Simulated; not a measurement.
Reaction (hydrogenolysis of a C–O bond): `O[CH2][AlH][Cl]` + H₂ → `[CH3][AlH][Cl]` + H₂O

Program: an electronic-structure code. Geometries: PBE0-D4/def2-TZVP. ΔE: electronic, gas phase. CCSD(T)/CBS is the MP2 limit (def2-TZVPP, def2-QZVPP) plus CCSD(T) − MP2 in def2-TZVPP, frozen cores. This one scheme is used for every species. Functionals use def2-TZVPP. B3LYP here is the variant with VWN-RPA as its local correlation; programs differ in this. One conformer a species, not always the lowest.

| level | ΔE (kJ/mol) | difference from CCSD(T)/CBS |
| --- | --- | --- |
| PBE-D4 | -132.5 | 14.9 |
| r2SCAN-D4 | -139.5 | 7.9 |
| B3LYP-D4 | -137.1 | 10.3 |
| BHLYP-D4 | -145.0 | 2.4 |
| ωB97X-V | -138.3 | 9.1 |
| PBE-QIDH | -149.0 | -1.6 |
| revPBE | -138.3 | 9.1 |
| r2SCAN | -140.3 | 7.1 |
| PBE0 | -144.1 | 3.3 |
| r2SCANh | -142.9 | 4.5 |
| CAM-B3LYP | -142.6 | 4.8 |
| HF/def2-SVP | -152.9 | -5.5 |
| CCSD(T)/def2-TZVPP | -145.9 | 1.5 |
| HF/def2-QZVPP | -157.2 | -9.8 |
| MP2/def2-QZVPP | -150.5 | -3.1 |
| SCS-MP2/def2-QZVPP | -148.1 | -0.7 |
| CCSD(T)/CBS | -147.4 | 0 |

Largest T1 diagnostic among the species: 0.010.

The D4 term adds +5.3 kJ/mol with B3LYP and +2.8 kJ/mol with PBE0; it sums over pairs of atoms, weighted by their polarisabilities, and B3LYP, whose exchange is more repulsive, gets the larger term. From r2SCAN to r2SCAN0 (25 % exact exchange), in def2-TZVPP and without D4, ΔE moves by −6.3 kJ/mol. At CCSD(T), def2-SVP lies +7.7 kJ/mol from the extrapolated value and def2-TZVPP +1.5 kJ/mol.

CCSD(T)/CBS has its own doubt, a few kJ/mol and more with outer-core shells, so smaller differences from it don't rank the levels.

Wall-clock times of runs on species here (2 to 8 atoms): CCSD(T)/def2-SVP single point (4 runs), 0.1 to 2.1 s each; PBE0-D4/def2-TZVPP single point (4 runs), 0.05 to 2.7 s each; wB97X-V/def2-TZVPP single point (4 runs), 0.15 to 7 s each; PBE0-D4/def2-TZVP vibrational analysis (4 runs), 0.15 to 94 s each. They ran on 2 threads of Intel Xeon at 2.6 GHz (where recorded). Some hosts were shared, and the program was a development build.
